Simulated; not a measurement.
Reaction R1 → P1 + P2, each structure at its B3LYP-D3(BJ)/def2-SVP stationary point, reached from a drawn start (curvature not checked).
P1: H atom, charge 0, multiplicity 2.
R1: C5H14O2Si (SMILES CCO[SiH](C)OCC), charge 0, multiplicity 1.
P2, C5H13O2Si (SMILES CCO[Si](C)OCC) (charge 0, multiplicity 2):
```json
[
 {"atom": "C", "x (Å)": "2.9698", "y (Å)": "0.7247", "z (Å)": "0.8358"},
 {"atom": "C", "x (Å)": "2.0759", "y (Å)": "0.7422", "z (Å)": "-0.3904"},
 {"atom": "O", "x (Å)": "0.8740", "y (Å)": "0.0542", "z (Å)": "-0.1050"},
 {"atom": "Si", "x (Å)": "-0.4943", "y (Å)": "-0.0549", "z (Å)": "-1.0744"},
 {"atom": "C", "x (Å)": "-0.1856", "y (Å)": "-1.1687", "z (Å)": "-2.5675"},
 {"atom": "O", "x (Å)": "-1.6239", "y (Å)": "-0.8504", "z (Å)": "-0.1403"},
 {"atom": "C", "x (Å)": "-1.9037", "y (Å)": "-0.6211", "z (Å)": "1.2308"},
 {"atom": "C", "x (Å)": "-2.8335", "y (Å)": "0.5665", "z (Å)": "1.4317"},
 {"atom": "H", "x (Å)": "3.9188", "y (Å)": "1.2472", "z (Å)": "0.6354"},
 {"atom": "H", "x (Å)": "2.4690", "y (Å)": "1.2191", "z (Å)": "1.6827"},
 {"atom": "H", "x (Å)": "3.1956", "y (Å)": "-0.3118", "z (Å)": "1.1310"},
 {"atom": "H", "x (Å)": "2.5961", "y (Å)": "0.2645", "z (Å)": "-1.2440"},
 {"atom": "H", "x (Å)": "1.8627", "y (Å)": "1.7866", "z (Å)": "-0.6905"},
 {"atom": "H", "x (Å)": "0.1777", "y (Å)": "-2.1482", "z (Å)": "-2.2125"},
 {"atom": "H", "x (Å)": "-1.1152", "y (Å)": "-1.3213", "z (Å)": "-3.1369"},
 {"atom": "H", "x (Å)": "0.5678", "y (Å)": "-0.7299", "z (Å)": "-3.2401"},
 {"atom": "H", "x (Å)": "-0.9627", "y (Å)": "-0.4720", "z (Å)": "1.7897"},
 {"atom": "H", "x (Å)": "-2.3753", "y (Å)": "-1.5402", "z (Å)": "1.6179"},
 {"atom": "H", "x (Å)": "-3.0897", "y (Å)": "0.6846", "z (Å)": "2.4970"},
 {"atom": "H", "x (Å)": "-2.3583", "y (Å)": "1.4999", "z (Å)": "1.0884"},
 {"atom": "H", "x (Å)": "-3.7652", "y (Å)": "0.4289", "z (Å)": "0.8612"}
]
```

P less R. No zero-point or thermal terms; singlets are restricted closed shells; open shells are unrestricted. One arrangement of each flexible species, with no search for the lowest.

Cores are frozen in the correlated methods. CBS: X⁻³ extrapolation of the correlation energy, Hartree–Fock from the larger set.

The values were computed with Gaussian orbitals. All values are computed, each at the level named.

The comparison value is 4.363 eV (MP2/CBS(cc-pV(T+d)Z, cc-pV(Q+d)Z) + ΔCCSD(T)/cc-pV(D+d)Z). It is a level with limits of its own, not the exact answer.

Q: Order these levels by how close they come to the comparison value for the reaction energy, closest first: SVWN5/def2-TZVPP, r2SCAN/def2-TZVPP, MP2/CBS(cc-pV(T+d)Z, cc-pV(Q+d)Z), BLYP/def2-TZVPP. Give each level's value less the comparison value.

A: SVWN5/def2-TZVPP (0.009 eV), MP2/CBS(cc-pV(T+d)Z, cc-pV(Q+d)Z) (-0.106 eV), r2SCAN/def2-TZVPP (-0.284 eV), BLYP/def2-TZVPP (-0.319 eV)
